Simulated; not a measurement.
The numbers below are computed, except where a source is named.
Sn3+, 47 electrons, occupied as [Kr] 4d10 5s1.

Code: a radial shooting solver on a logarithmic mesh with Libxc functionals. Model: scalar-relativistic Kohn-Sham, RPBE, spin-polarised, spherical densities, finite nucleus; open shells are filled with parallel spins first (spin-orbit coupling, left out, can overturn this in heavy ions); Fermi nuclear charge, rms radius 4.6519 fm.

Energy parts (eV):
part                       energy
total                 -168043.627
kinetic                175444.894
electron-nucleus      -404960.655
Hartree                 65944.640
exchange-correlation    -4472.505

Orbitals (lengths in bohr, moments of r in powers of bohr; <r^-3> diverges for s and p1/2; r(max) is where P^2 peaks):
\begin{tabular}{lrrrrrr}
orbital & occ. & eigenvalue (eV) & <r^2> & r(max) & <r^4> & <r^-3> \\ \hline
1s up & 1 & -29043.91 & 0.001143 & 0.01877 & 3.405e-06 & - \\
1s down & 1 & -29043.87 & 0.001143 & 0.01877 & 3.405e-06 & - \\
2s up & 1 & -4409.780 & 0.01857 & 0.1061 & 0.0005923 & - \\
2s down & 1 & -4409.762 & 0.01857 & 0.1061 & 0.0005923 & - \\
2p up & 3 & -3961.367 & 0.01466 & 0.08495 & 0.0004262 & 4696 \\
2p down & 3 & -3961.346 & 0.01466 & 0.08495 & 0.0004262 & 4696 \\
3s up & 1 & -874.9029 & 0.1316 & 0.3075 & 0.02642 & - \\
3s down & 1 & -874.8637 & 0.1316 & 0.3075 & 0.02642 & - \\
3p up & 3 & -728.3673 & 0.1323 & 0.3009 & 0.02797 & 869.6 \\
3p down & 3 & -728.3272 & 0.1323 & 0.3009 & 0.02797 & 869.6 \\
3d up & 5 & -502.9399 & 0.1174 & 0.2511 & 0.02547 & 119.6 \\
3d down & 5 & -502.9056 & 0.1174 & 0.2511 & 0.02546 & 119.6 \\
4s up & 1 & -163.4308 & 0.7583 & 0.7457 & 0.8556 & - \\
4s down & 1 & -163.3460 & 0.7572 & 0.7458 & 0.8517 & - \\
4p up & 3 & -119.1930 & 0.8955 & 0.7886 & 1.241 & 156.1 \\
4p down & 3 & -119.0736 & 0.8923 & 0.7887 & 1.229 & 156.4 \\
4d up & 5 & -55.1456 & 1.385 & 0.8863 & 3.413 & 14.75 \\
4d down & 5 & -54.8302 & 1.366 & 0.8851 & 3.314 & 14.91 \\
5s up & 1 & -36.3077 & 5.048 & 1.894 & 37.47 & - \\
5s down & 0 & -35.2826 & 5.065 & 1.901 & 37.48 & - \\
5p up & 0 & -27.1412 & 6.983 & 2.197 & 72.35 & 17.91 \\
5p down & 0 & -26.1752 & 6.915 & 2.231 & 70.42 & 17.68 \\
\end{tabular}

The highest occupied level is 5s up at -36.308 eV. For comparison, the ionisation energy in NIST's Atomic Spectra Database is 40.74 eV (measured). In exact Kohn-Sham theory the highest level is minus the ionisation energy, but local and semilocal functionals leave it too shallow, through self-interaction and a potential that decays too fast; potentials with the right tail come closer. Summed over all electrons, <r^2> = 28.04 bohr^2, which gives a Langevin (diamagnetic) susceptibility term of -22.2 x 10^-6 cm^3/mol.

The run behind this took 0.25 s (wall time) on one thread of Intel Xeon Platinum 8488C. The host was shared with other jobs.
